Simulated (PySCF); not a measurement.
# Quadrupolar nuclei of `FC(F)(F)Cc1cnoc1` in NMR

Compound: C₅H₄F₃NO.
Numbering: `[F:1][C:2]([F:3])([F:4])[CH2:5][c:6]1[cH:7][n:8][o:9][cH:10]1` (hydrogens: H11, H12 on C5; H13 on C7; H14 on C10)

Structure used (GFN2-xTB), in Å, numbered top down from 1:
```
atom  x, y, z in Å
F1    -1.751   -1.435    0.306
C2    -1.817   -0.101    0.210
F3    -3.048    0.191   -0.235
F4    -1.736    0.381    1.458
C5    -0.738    0.471   -0.697
C6     0.614    0.123   -0.172
C7     1.391   -1.029   -0.461
N8     2.511   -1.006    0.200
O9     2.521    0.122    0.936
C10    1.395    0.799    0.725
H11   -0.878    1.553   -0.734
H12   -0.885    0.048   -1.692
H13    1.157   -1.842   -1.118
H14    1.263    1.724    1.251
```

Computed at B3LYP/pcJ-1 (PySCF, non-relativistic):

| atom | environment | nucleus | spin I | Q (b) | CQ = χzz (MHz) | η |
| --- | --- | --- | --- | --- | --- | --- |
| N8 | pyridine-type nitrogen | 14N | 1 | 0.02044 | -6.025 | 0.890 |
| O9 | ring oxygen | 17O | 5/2 | -0.0256 | -10.475 | 0.063 |

Problem. Give the quadrupolar product PQ = |CQ|√(1 + η²/3), the quadrupolar frequency νQ = 3|CQ|/[2I(2I − 1)] and the Larmor frequency ν0 = |g| × 7.62259 MHz/T × B at 16.45 T, with g(14N) = 0.40376, g(17O) = −0.75752.

Solution. 
```csv
atom,PQ (MHz),νQ (MHz),ν0 (MHz),νQ/ν0
N8,6.774,9.037,50.63,0.178
O9,10.48,1.571,94.99,0.017
```

For N8: PQ = 6.025 × 1.1244, νQ = 6.025 × 1.5000, ν0 = 3.0777 MHz/T × 16.45 T.

Problem. For half-integer spins with νQ below a tenth of ν0, find the second-order shift of the centre of gravity of the central transition at 16.45, 18.8 and 23.5 T.

Solution. From −(3/40)(PQ/ν0)²[I(I + 1) − 3/4]/[I(2I − 1)]², which goes as 1/B² (ppm):

| site | 16.45 T | 18.8 T | 23.5 T |
| --- | --- | --- | --- |
| 17O at O9 | -73.1 | -55.9 | -35.8 |

Problem. Quadrupolar 1/T1 and linewidth for τc = 1 ps (extreme narrowing, isotropic tumbling)?

Solution. 1/T1 = 1/T2 = (3π²/10)(2I + 3)/[I²(2I − 1)] × PQ² × τc; the width is 1/(πT2).

```json
{"site": "14N at N8", "spin factor (2I + 3)/[I²(2I − 1)]": "5.000", "1/T1 (s⁻¹)": "679", "T1 (ms)": "1.47", "linewidth (Hz)": "216"}
{"site": "17O at O9", "spin factor (2I + 3)/[I²(2I − 1)]": "0.320", "1/T1 (s⁻¹)": "104", "T1 (ms)": "9.61", "linewidth (Hz)": "33.1"}
```

Solvent, lattice and vibrations would change these gradients. Isolated species at its GFN2-xTB geometry (one conformer only). GFN2-xTB bond lengths can be off by several hundredths of an ångström, more for odd bonds, and the gradients follow them. These gradients aren't converged with respect to the basis.

The B3LYP/pcJ-1 indirect spin-spin coupling run behind this (14 atoms in its input) took 2.6 min of wall time on one thread (processor not recorded).
